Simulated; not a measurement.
The numbers below are computed, except where a source is named.
Species: the americium ion Am+. Configuration: [Rn] 5f7 7s1. Level of theory: scalar-relativistic Kohn-Sham, exchange-only LDA, spin-unpolarised, spherical densities, finite nucleus; Fermi nuclear charge, rms radius 5.9048 fm (a radial shooting solver on a logarithmic mesh with Libxc functionals).

Unscreened Slater integrals over Kohn-Sham orbitals (eV).

integral,value
"F0(5f,5f)",18.561
"F2(5f,5f)",8.9435
"F4(5f,5f)",5.7547
"F6(5f,5f)",4.1956
"F0(5f,7s)",8.2045
"G3(5f,7s)",0.57906
"F0(5f,6p)",15.478
"F2(5f,6p)",6.9516
"G2(5f,6p)",4.9205
"G4(5f,6p)",3.5481
"F0(5f,6s)",17.895
"G3(5f,6s)",5.7766
"F0(7s,7s)",6.5318
"F0(7s,6p)",8.0082
"G1(7s,6p)",0.82216
"F0(7s,6s)",8.1983
"G0(7s,6s)",0.31261
"F0(6p,6p)",14.046
"F2(6p,6p)",7.6388
"F0(6p,6s)",15.469
"G1(6p,6s)",9.4843
"F0(6s,6s)",17.644

Derived for the open shells (J is the average intra-shell exchange parameter used in DFT+U). 5f: F4/F2 = 0.643, F6/F2 = 0.469, J = (286 F2 + 195 F4 + 250 F6)/6435 = 0.7349 eV.

The calculation behind this took 0.13 s (wall time) on one thread (processor not recorded).
